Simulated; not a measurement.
## Nudged elastic band run: AlBrH6N2

Input:

```yaml
crystal:
  periodic: [false, false, false]
  atoms:
    - { symbol: Al, position_ang: [-0.04921, -0.09555, -0.145287] }
    - { symbol: H, position_ang: [-0.093582, 0.023747, 1.457593] }
    - { symbol: "N", position_ang: [1.537676, -0.048276, -0.950445] }
    - { symbol: H, position_ang: [1.713635, -0.126205, -1.953788] }
    - { symbol: H, position_ang: [2.40628, 0.18538, -0.465444] }
    - { symbol: "N", position_ang: [-1.588339, -0.331912, -1.009597] }
    - { symbol: H, position_ang: [-2.492524, -0.418349, -0.541687] }
    - { symbol: H, position_ang: [-1.718158, -0.370275, -2.022289] }
    - { symbol: Br, position_ang: [0.335824, 3.080351, 1.810412] }
    - { symbol: H, position_ang: [0.115398, 1.632186, 1.765234] }
basis:
  gaussian: { orbitals: def2-SVP }
hamiltonian:
  xc: pbe
  dispersion: d4
neb:
  order_check: false
  images: 7
  f_tol: 0.05
  max_iterations: 60
  final_atoms:
    - { symbol: Al, position_ang: [0.01652219, 0.83348737, -0.62120955] }
    - { symbol: H, position_ang: [-0.02149673, -0.26850865, 2.34076133] }
    - { symbol: "N", position_ang: [1.59585347, 0.09722006, -0.96625252] }
    - { symbol: H, position_ang: [1.75458819, -0.80549322, -1.41631256] }
    - { symbol: H, position_ang: [2.48663049, 0.53096116, -0.71851801] }
    - { symbol: "N", position_ang: [-1.53608904, 0.07216993, -1.02778674] }
    - { symbol: H, position_ang: [-1.66548023, -0.85916329, -1.42593988] }
    - { symbol: H, position_ang: [-2.44110933, 0.51592303, -0.86319934] }
    - { symbol: Br, position_ang: [-0.0184819, 2.91325856, 0.31170054] }
    - { symbol: H, position_ang: [-0.00393711, 0.50124205, 2.33145873] }
  initial_path:
    images:
      - { positions_ang: [[-0.04921, -0.09555, -0.145287], [-0.093582, 0.023747, 1.457593], [1.537676, -0.048276, -0.950445], [1.713635, -0.126205, -1.953788], [2.40628, 0.18538, -0.465444], [-1.588339, -0.331912, -1.009597], [-2.492524, -0.418349, -0.541687], [-1.718158, -0.370275, -2.022289], [0.335824, 3.080351, 1.810412], [0.115398, 1.632186, 1.765234]] }
      - { positions_ang: [[-0.0358446, -0.07026378, -0.10656188], [-0.07086655, 0.03236626, 1.57291363], [1.57082649, -0.03549582, -0.94898329], [1.82291239, -0.3233788, -1.75770181], [2.33212194, 0.368803, -0.66072232], [-1.60494587, -0.2600739, -0.99605601], [-2.44749168, -0.53060802, -0.61539399], [-1.76689489, -0.09006234, -1.9185011], [0.27342902, 2.95989718, 1.55612607], [0.09375375, 1.47991323, 1.81958269]] }
      - { positions_ang: [[-0.02247921, -0.04497756, -0.06783675], [-0.04815109, 0.04098551, 1.68823427], [1.60397698, -0.02271565, -0.94752158], [1.93218979, -0.5205526, -1.56161562], [2.25796387, 0.55222601, -0.85600064], [-1.62155275, -0.18823581, -0.98251502], [-2.40245936, -0.64286705, -0.68910098], [-1.81563178, 0.19015033, -1.81471319], [0.21103404, 2.83944335, 1.30184015], [0.07210951, 1.32764045, 1.87393137]] }
      - { positions_ang: [[-0.00911381, -0.01969133, -0.02911163], [-0.02543564, 0.04960477, 1.8035549], [1.63712746, -0.00993547, -0.94605987], [2.04146718, -0.7177264, -1.36552943], [2.18380581, 0.73564901, -1.05127896], [-1.63815962, -0.11639771, -0.96897403], [-2.35742703, -0.75512607, -0.76280798], [-1.86436867, 0.47036299, -1.71092529], [0.14863906, 2.71898953, 1.04755422], [0.05046526, 1.17536768, 1.92828006]] }
      - { positions_ang: [[0.00425159, 0.00559489, 0.00961349], [-0.00272019, 0.05822403, 1.91887554], [1.67027795, 0.00284471, -0.94459817], [2.15074458, -0.9149002, -1.16944324], [2.10964775, 0.91907202, -1.24655728], [-1.6547665, -0.04455962, -0.95543304], [-2.31239471, -0.86738509, -0.83651497], [-1.91310556, 0.75057566, -1.60713738], [0.08624408, 2.5985357, 0.7932683], [0.02882101, 1.02309491, 1.98262874]] }
      - { positions_ang: [[0.00731924, 0.21256801, -0.14809227], [-0.00741432, -0.02345914, 2.02434699], [1.65167183, 0.02643855, -0.95001175], [2.05170548, -0.88754846, -1.23116057], [2.20389344, 0.8220443, -1.11454746], [-1.62509714, -0.01537723, -0.97352146], [-2.15066609, -0.86532964, -0.9838712], [-2.0451065, 0.6919125, -1.42115287], [0.06006258, 2.67721642, 0.67287636], [0.02063148, 0.89263169, 2.06983624]] }
      - { positions_ang: [[0.01038689, 0.41954113, -0.30579803], [-0.01210846, -0.10514231, 2.12981844], [1.63306571, 0.05003238, -0.95542534], [1.95266638, -0.86019671, -1.2928779], [2.29813912, 0.72501659, -0.98253764], [-1.59542777, 0.01380516, -0.99160989], [-1.98893747, -0.86327419, -1.13122742], [-2.17710744, 0.63324935, -1.23516836], [0.03388109, 2.75589713, 0.55248442], [0.01244195, 0.76216848, 2.15704373]] }
      - { positions_ang: [[0.01345454, 0.62651425, -0.46350379], [-0.01680259, -0.18682548, 2.23528988], [1.61445959, 0.07362622, -0.96083893], [1.85362728, -0.83284496, -1.35459523], [2.39238481, 0.62798887, -0.85052783], [-1.56575841, 0.04298754, -1.00969832], [-1.82720885, -0.86121874, -1.27858365], [-2.30910839, 0.57458619, -1.04918385], [0.00769959, 2.83457785, 0.43209248], [0.00425242, 0.63170526, 2.24425123]] }
      - { positions_ang: [[0.01652219, 0.83348737, -0.62120955], [-0.02149673, -0.26850865, 2.34076133], [1.59585347, 0.09722006, -0.96625252], [1.75458819, -0.80549322, -1.41631256], [2.48663049, 0.53096116, -0.71851801], [-1.53608904, 0.07216993, -1.02778674], [-1.66548023, -0.85916329, -1.42593988], [-2.44110933, 0.51592303, -0.86319934], [-0.0184819, 2.91325856, 0.31170054], [-0.00393711, 0.50124205, 2.33145873]] }
```

Command:

```bash
$ dft run input.yaml --threads 2 --pin off --max-ram 3072MiB --backend cpu --events-out ev --progress --plain --runs-dir out
```

Output, in part (warnings, iteration lines, the closing report on the highest movable image, with atoms numbered from 0):

```
NEB end point (image 0): max|allowed force component| = 6.729e-3 eV/Å (the criterion of neb.relax_end_points is 1.000e-2)
NEB end point (image 8): max|allowed force component| = 7.328e-3 eV/Å (the criterion of neb.relax_end_points is 1.000e-2)
NEB iter   1: max|band force component| = 1.243e1 eV/Å  barrier→ = 2.4466 eV  barrier← = 3.7257 eV  Δτ_max = 0.2000 Å  (256 SCF iters)
NEB iter   2: max|band force component| = 1.681e0 eV/Å  barrier→ = 0.1973 eV  barrier← = 1.4764 eV  Δτ_max = 0.2000 Å  (232 SCF iters)
NEB iter   3: max|band force component| = 1.172e0 eV/Å  barrier→ = 0.0963 eV  barrier← = 1.3754 eV  Δτ_max = 0.1995 Å  (213 SCF iters)
NEB iter   4: max|band force component| = 1.162e0 eV/Å  barrier→ = 0.0780 eV  barrier← = 1.3571 eV  Δτ_max = 0.1908 Å  (209 SCF iters)
NEB iter   5: max|band force component| = 2.024e0 eV/Å  barrier→ = 0.0497 eV  barrier← = 1.3288 eV  Δτ_max = 0.1017 Å  (205 SCF iters)
NEB iter   6: max|band force component| = 4.741e-1 eV/Å  barrier→ = 0.0426 eV  barrier← = 1.3217 eV  CI = image 2  Δτ_max = 0.2000 Å  (200 SCF iters)
NEB iter   7: max|band force component| = 9.163e-1 eV/Å  barrier→ = 0.0562 eV  barrier← = 1.3353 eV  CI = image 2  Δτ_max = 0.0997 Å  (209 SCF iters)
NEB iter   8: max|band force component| = 2.268e-1 eV/Å  barrier→ = 0.0552 eV  barrier← = 1.3343 eV  CI = image 2  Δτ_max = 0.1151 Å  (200 SCF iters)
NEB iter   9: max|band force component| = 1.361e-1 eV/Å  barrier→ = 0.0542 eV  barrier← = 1.3333 eV  CI = image 2  Δτ_max = 0.2000 Å  (194 SCF iters)
NEB iter  10: max|band force component| = 6.223e-1 eV/Å  barrier→ = 0.0536 eV  barrier← = 1.3327 eV  CI = image 2  Δτ_max = 0.1039 Å  (206 SCF iters)
NEB iter  11: max|band force component| = 2.361e-1 eV/Å  barrier→ = 0.0536 eV  barrier← = 1.3327 eV  CI = image 2  Δτ_max = 0.2000 Å  (202 SCF iters)
NEB iter  12: max|band force component| = 3.068e0 eV/Å  barrier→ = 0.3842 eV  barrier← = 1.6633 eV  CI = image 1  Δτ_max = 0.1008 Å  (208 SCF iters)
NEB iter  13: max|band force component| = 1.700e0 eV/Å  barrier→ = 0.1368 eV  barrier← = 1.4159 eV  CI = image 1  Δτ_max = 0.2000 Å  (195 SCF iters)
NEB iter  14: max|band force component| = 8.536e-1 eV/Å  barrier→ = 0.0639 eV  barrier← = 1.3430 eV  CI = image 1  Δτ_max = 0.2000 Å  (207 SCF iters)
NEB iter  15: max|band force component| = 2.200e0 eV/Å  barrier→ = 0.0705 eV  barrier← = 1.3496 eV  CI = image 1  Δτ_max = 0.1000 Å  (204 SCF iters)
NEB iter  16: max|band force component| = 6.740e-1 eV/Å  barrier→ = 0.0564 eV  barrier← = 1.3355 eV  CI = image 1  Δτ_max = 0.1978 Å  (197 SCF iters)
NEB iter  17: max|band force component| = 3.210e-1 eV/Å  barrier→ = 0.0548 eV  barrier← = 1.3339 eV  CI = image 1  Δτ_max = 0.1959 Å  (211 SCF iters)
NEB iter  18: max|band force component| = 3.701e-1 eV/Å  barrier→ = 0.0544 eV  barrier← = 1.3335 eV  CI = image 1  Δτ_max = 0.1019 Å  (196 SCF iters)
NEB iter  19: max|band force component| = 3.356e-1 eV/Å  barrier→ = 0.0540 eV  barrier← = 1.3332 eV  CI = image 1  Δτ_max = 0.1013 Å  (199 SCF iters)
NEB iter  20: max|band force component| = 2.124e-1 eV/Å  barrier→ = 0.0537 eV  barrier← = 1.3328 eV  CI = image 1  Δτ_max = 0.0999 Å  (200 SCF iters)
NEB iter  21: max|band force component| = 7.008e-2 eV/Å  barrier→ = 0.0536 eV  barrier← = 1.3327 eV  CI = image 1  Δτ_max = 0.0852 Å  (202 SCF iters)
NEB iter  22: max|band force component| = 7.632e-2 eV/Å  barrier→ = 0.0535 eV  barrier← = 1.3326 eV  CI = image 1  Δτ_max = 0.0429 Å  (203 SCF iters)
NEB iter  23: max|band force component| = 1.254e-1 eV/Å  barrier→ = 0.0535 eV  barrier← = 1.3326 eV  CI = image 1  Δτ_max = 0.0213 Å  (201 SCF iters)
NEB iter  24: max|band force component| = 4.684e-2 eV/Å  barrier→ = 0.0535 eV  barrier← = 1.3326 eV  CI = image 1  Δτ_max = 0.0000 Å  (397 SCF iters)
Total energy: -79691.94797081 eV, -2928.6250707847 hartree
Atom 0 at    -0.019352     0.078331    -0.077239 Å, force    -0.000398     0.000877     0.001558 eV/Å
Atom 1 at    -0.141197    -0.070846     1.558449 Å, force     0.000490     0.003744    -0.002130 eV/Å
Atom 2 at     1.581305     0.032057    -0.855924 Å, force     0.001769    -0.003097    -0.003034 eV/Å
Atom 3 at     1.769103    -0.407224    -1.758684 Å, force     0.000864     0.000526     0.000309 eV/Å
Atom 4 at     2.389189     0.578895    -0.553678 Å, force    -0.000099     0.001693     0.000579 eV/Å
Atom 5 at    -1.559874    -0.209511    -0.922162 Å, force    -0.002876    -0.001370     0.002854 eV/Å
Atom 6 at    -2.432151    -0.460696    -0.453084 Å, force    -0.000094     0.000256    -0.002230 eV/Å
Atom 7 at    -1.740849     0.010776    -1.903436 Å, force     0.000701     0.000128     0.000025 eV/Å
Atom 8 at     0.282218     2.727402     1.251238 Å, force    -0.000249    -0.005328     0.001121 eV/Å
Atom 9 at     0.038609     1.251911     1.659221 Å, force    -0.000107     0.002571     0.000948 eV/Å
Dipole moment:    -0.065141    -0.230892    -0.296386 e Å
```

The forces met the threshold. The profile has 2 maxima (images 1, 4) with wells between them (image 3): this band takes more than one step, which may be the mechanism or a detour left from its start path. A structure lower than the last end lies on the path between it and the top, so the climb from that side starts below the end, which may itself be a saddle point or a shallow side well. A vibrational analysis at the climbing image gives one clearly imaginary mode, 153i cm⁻¹: a first-order saddle point. The orbitals stay closed-shell, which can raise the energy where a bond breaks towards radicals; this wasn't checked here.

Final band (atoms are numbered from 1 in the order of the input):

```json
{"image": "0", "path coordinate (Å)": "0.00", "energy (kJ/mol)": "0.0", "Al1–H2 (Å)": "1.61", "Br9–H10 (Å)": "1.47", "Al1–Br9 (Å)": "3.75"}
{"image": "1", "path coordinate (Å)": "1.08", "energy (kJ/mol)": "5.2", "Al1–H2 (Å)": "1.65", "Br9–H10 (Å)": "1.55", "Al1–Br9 (Å)": "2.98"}
{"image": "2", "path coordinate (Å)": "2.00", "energy (kJ/mol)": "-83.1", "Al1–H2 (Å)": "2.04", "Br9–H10 (Å)": "2.23", "Al1–Br9 (Å)": "2.39"}
{"image": "3", "path coordinate (Å)": "2.92", "energy (kJ/mol)": "-118.4", "Al1–H2 (Å)": "2.41", "Br9–H10 (Å)": "2.80", "Al1–Br9 (Å)": "2.29"}
{"image": "4", "path coordinate (Å)": "3.85", "energy (kJ/mol)": "-113.9", "Al1–H2 (Å)": "2.36", "Br9–H10 (Å)": "3.13", "Al1–Br9 (Å)": "2.29"}
{"image": "5", "path coordinate (Å)": "4.77", "energy (kJ/mol)": "-114.0", "Al1–H2 (Å)": "2.43", "Br9–H10 (Å)": "3.40", "Al1–Br9 (Å)": "2.29"}
{"image": "6", "path coordinate (Å)": "5.70", "energy (kJ/mol)": "-124.0", "Al1–H2 (Å)": "2.56", "Br9–H10 (Å)": "3.58", "Al1–Br9 (Å)": "2.28"}
{"image": "7", "path coordinate (Å)": "6.62", "energy (kJ/mol)": "-125.0", "Al1–H2 (Å)": "2.86", "Br9–H10 (Å)": "3.55", "Al1–Br9 (Å)": "2.28"}
{"image": "8", "path coordinate (Å)": "7.55", "energy (kJ/mol)": "-123.4", "Al1–H2 (Å)": "3.16", "Br9–H10 (Å)": "3.15", "Al1–Br9 (Å)": "2.28"}
```

Time of the run: 5.4 min on 2 threads of Arm Neoverse V1 (shared host), peak memory 0.15 GiB.
